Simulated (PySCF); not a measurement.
A species of formula C6H12O has this rotational fingerprint, computed with PBE0-D3(BJ)/def2-SVP geometry optimisation, gas phase in PySCF:

```
Rotational constants : A = 5614, B = 1696, C = 1404 MHz
Dipole components    : |μa| = 0.58 D, |μb| = 0.99 D, |μc| = 0.80 D
Inertial defect      : -28.07 u·Å²
κ                    : -0.86
```

Task: Which structure is it? (One computed conformer of each.)
A. `[OH:1][CH2:2][CH:3]1[CH2:4][CH2:5][CH2:6][CH2:7]1` with H–O1–C2–C3 175°, O1–C2–C3–C4 -62°, C2–C3–C4–C5 -165°, C3–C4–C5–C6 23°, C4–C5–C6–C7 2°, C5–C6–C7–C3 -27°
B. `[CH2:1]=[CH:2][O:3][CH2:4][CH2:5][CH2:6][CH3:7]` with C1–C2–O3–C4 0°, C2–O3–C4–C5 180°, O3–C4–C5–C6 180°, C4–C5–C6–C7 -179°
C. `[OH:1][CH:2]1[CH2:3][CH2:4][CH2:5][CH2:6][CH2:7]1` with H–O1–C2–C3 -63°, O1–C2–C3–C4 -179°, C2–C3–C4–C5 -55°, C3–C4–C5–C6 55°, C4–C5–C6–C7 -55°

Result: A. It is OCC1CCCC1, an asymmetric top, point group C1. The candidates at the same level (rigid rotor, commonest isotopes):

```csv
SMILES,A (MHz),B (MHz),C (MHz),μa (D),μb (D),μc (D),Δ (u·Å²),point group,rotor
OC1CCCCC1,4313,2232,1620,1.30,0.00,1.00,-31.64,Cs,asymmetric top
C=COCCCC,10596,930.7,874.3,0.84,0.60,0.00,-12.64,Cs,near-prolate asymmetric top
OCC1CCCC1,5614,1696,1404,0.58,0.99,0.80,-28.07,C1,asymmetric top
```

`OC1CCCCC1` has B 32 % too high; `C=COCCCC` has A 89 % too high. No structure here is proved a minimum.

Run times: 3 timed runs behind this (PBE0-D3(BJ)/def2-SVP geometry optimisation; inputs of 19 atoms) took 63 s to 2 min of wall time each, on one thread (processor not recorded).
